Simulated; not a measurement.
Born–Oppenheimer molecular dynamics of ClGe3H7 (11 atoms, charge 0, multiplicity 1). It starts from a relaxed structure.

These are results of RKS PBE/def2-SVP, not measurements.

```yaml
ensemble: NVE (velocity Verlet)
time_step: 0.25 fs
steps_asked: 100
starting_velocities_drawn_for: 700 K
masses: H 2.014 u
seed: 533930
```

First frame:

```xyz
11
Properties=species:S:1:pos:R:3
Ge -0.004 0.013 -0.148
Cl 0.070 -0.143 2.055
H 1.480 0.120 -0.612
Ge -1.241 2.069 -0.629
H -2.682 1.937 -0.074
H -0.536 3.275 0.044
H -1.307 2.303 -2.163
Ge -1.038 -2.063 -0.926
H -2.461 -2.176 -0.323
H -1.141 -2.060 -2.476
H -0.186 -3.276 -0.472
```

Task: What does the run give?

Result: All steps were run.

```json
{"steps done": "100", "time covered": "25 fs", "mean temperature over the second half": "351 K", "spread of the potential energy over the second half": "4.3 meV per atom", "mean potential energy of the second half above the start": "36.9 meV per atom"}
```

The conserved energy stayed within 0.016 meV per atom of its start (net change 0.0075 meV per atom), so the integration is sound. A run of 0.025 ps of so small a system gives no equilibrium averages.

Task: What happens to the structure?

Result: The same pairs are bonded in the first frame and the last. Pairs count as bonded within 1.25 times the sum of covalent radii (0.12 Å more for H–H). Another seed would give other details.

Task: How do temperature and energy run in time?

Result: 
```csv
time (fs),T (K),potential energy less start (eV),conserved less start (meV/atom)
0,700,0.000,0.00
2,661,0.045,0.00
4,583,0.136,0.01
6,535,0.192,0.01
8,529,0.199,0.01
10,514,0.216,0.00
12,453,0.287,0.01
14,365,0.390,0.01
16,300,0.465,0.02
18,297,0.469,0.01
20,344,0.414,0.01
22,390,0.361,0.00
24,385,0.367,0.00
```

Time of the run: 2.2 min on 4 threads of Intel(R) Xeon(R) Platinum 8488C (Sapphire Rapids), with other jobs on the host, peak memory 0.27 GiB.
